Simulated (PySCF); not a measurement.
Ca (SMILES [Ca+]), charge +1, doublet.

Input for PySCF:
```python
from pyscf import gto, scf, dft

mol = gto.M(
    atom='''
Ca    0.00000000    0.00000000    0.00000000
''',
    basis='def2-sv(p)',
    charge=1,
    spin=1,
    verbose=4,
)

mf = dft.UKS(mol)
mf.xc = 'b3lyp'
mf.kernel()
```

**Question.** Predict the HOMO energy from B3LYP/def2-SV(P) in PySCF.

**Answer.** -9.89 eV

**Question.** Predict the number of basis functions from B3LYP/def2-SV(P).

**Answer.** 24

**Question.** Estimate the <S^2> that B3LYP/def2-SV(P) returns for this input.

**Answer.** 0.750

**Question.** Predict the total energy from B3LYP/def2-SV(P).

**Answer.** -677.2612 Eh

These values belong to the state on which the SCF converged, which isn't shown to be the lowest.
